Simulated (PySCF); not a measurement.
Simulated C 1s region for Cu(CNMe)Br, `C[N+]#[C-]->[Cu][Br]`, binding energy against the vacuum level.

Every computed line was given a Gaussian of 0.6 eV full width at half maximum and an area set by the number of equivalent atoms; the highest printed point is 100. Method: PySCF 2.14.0, delta-SCF UKS SCAN, pcX-2 on the ionised atom (unc-x2c-TZVPall on a metal), pcseg-1 elsewhere, spin-free X2C.

(binding energy (eV), intensity): (291.9, 1), (292.0, 2), (292.1, 5), (292.2, 12), (292.3, 25), (292.4, 45), (292.5, 68), (292.6, 89), (292.7, 100), (292.8, 96), (292.9, 79), (293.0, 56), (293.1, 34), (293.2, 20), (293.3, 14), (293.4, 17), (293.5, 30), (293.6, 50), (293.7, 73), (293.8, 92), (293.9, 100), (294.0, 93), (294.1, 74), (294.2, 51), (294.3, 30), (294.4, 15), (294.5, 6), (294.6, 2), (294.7, 1), (294.8, 0)

Question: How many maxima does the curve show, and how many computed lines lie under it?

Answer: The curve has 2 maxima (at 292.7 and 293.9 eV). Under it lie 2 lines from 2 inequivalent carbon sites.

Question: Decompose the envelope and assign each component. Bonds: Cu1–C2, Cu1–Br8, C2–N3, N3–C4. Hydrogens: H5, H6, H7 on C4.

Answer: 
| position (eV) | relative area | line | atoms | environment |
| --- | --- | --- | --- | --- |
| 292.72 | 1 | C 1s | C2 | carbon bonded to Cu and N |
| 293.90 | 1 | C 1s | C4 | carbon bonded to N and 3 H |

Question: What are the centre and the root-mean-square width of the whole band?

Answer: The area-weighted mean of the lines is 293.31 eV. Their own spread about it is 0.59 eV (rms) and each Gaussian has σ = 0.6/2.355 = 0.25 eV; the variances add, which gives 0.64 eV.

Question: Above which line width would these two lines show one maximum?

Answer: Two equal Gaussians merge once their distance is under 2σ = FWHM/1.177. With 1.18 eV between them that is a full width over 1.39 eV.

The listed C 1s values span 1.18 eV, from C2 (bonded to N and Cu) to C4 (bonded to N and 3 H).

The curve has no shake-up lines and no vibrational structure. Spin contamination (⟨S²⟩ against 0.75 for a pure doublet) is marked for C 1s of C2 (0.94), which makes this value less certain. Isolated species at its PBE0-D3(BJ)/def2-SVP geometry, gas phase. Metal 2p energies of this one-determinant scheme are less reliable than its 1s energies.

Run time: the PySCF run behind this (8 atoms in its input) took 26 s on one thread of Intel Xeon Platinum 8488C, with a peak memory of 0.57 GiB. The host was shared with other jobs, which can slow a run.
